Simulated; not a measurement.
Fr2+, configuration [Xe] 4f14 5d8 6s2 6p5 7s2 (not the ground configuration).

All-electron calculation, scalar-relativistic Kohn-Sham, LDA (Slater exchange, Perdew-Wang correlation), spin-unpolarised, spherical densities, finite nucleus; Fermi nuclear charge, rms radius 5.6951 fm. Program: a radial shooting solver on a logarithmic mesh with Libxc functionals.

Energy parts (eV):
| part | energy |
|---|---|
| total | -659328.69 |
| kinetic | 758229.65 |
| electron-nucleus | -1652649.06 |
| Hartree | 246344.12 |
| exchange-correlation | -11253.40 |

Orbitals (lengths in bohr, moments of r in powers of bohr; r(max) is where P^2 peaks):
| orbital | occ. | eigenvalue (eV) | <1/r> | r(max) | <r> |
|---|---|---|---|---|---|
| 1s | 2 | -101273.4 | 111.2 | 0.008963 | 0.01481 |
| 2s | 2 | -18564.71 | 26.19 | 0.05257 | 0.06226 |
| 2p | 6 | -15714.17 | 22.50 | 0.04427 | 0.05720 |
| 3s | 2 | -4610.153 | 9.689 | 0.1484 | 0.1606 |
| 3p | 6 | -3806.383 | 8.636 | 0.1498 | 0.1636 |
| 3d | 10 | -3045.394 | 8.064 | 0.1221 | 0.1484 |
| 4s | 2 | -1145.058 | 4.208 | 0.3318 | 0.3504 |
| 4p | 6 | -881.7034 | 3.747 | 0.3520 | 0.3752 |
| 4d | 10 | -595.6766 | 3.382 | 0.3561 | 0.3913 |
| 4f | 14 | -284.9301 | 3.023 | 0.3136 | 0.3965 |
| 5s | 2 | -260.0896 | 1.857 | 0.7018 | 0.7451 |
| 5p | 6 | -180.9822 | 1.610 | 0.7784 | 0.8379 |
| 5d | 8 | -93.0130 | 1.313 | 0.8952 | 1.002 |
| 6s | 2 | -56.0160 | 0.8035 | 1.509 | 1.633 |
| 6p | 5 | -36.1815 | 0.6588 | 1.779 | 1.961 |
| 7s | 2 | -15.9761 | 0.3502 | 3.380 | 3.626 |

The highest occupied level is 7s at -15.976 eV. The density falls to 0.001 e/bohr^3 at r = 4.95 bohr. The electron density at the nucleus is 4.44e+06 e/bohr^3 (large components only). Summed over all electrons, <r^2> = 77.84 bohr^2, which gives a Langevin (diamagnetic) susceptibility term of -61.6 x 10^-6 cm^3/mol.

Time and hardware: the calculation behind this took 0.12 s of wall time on one thread (processor not recorded).
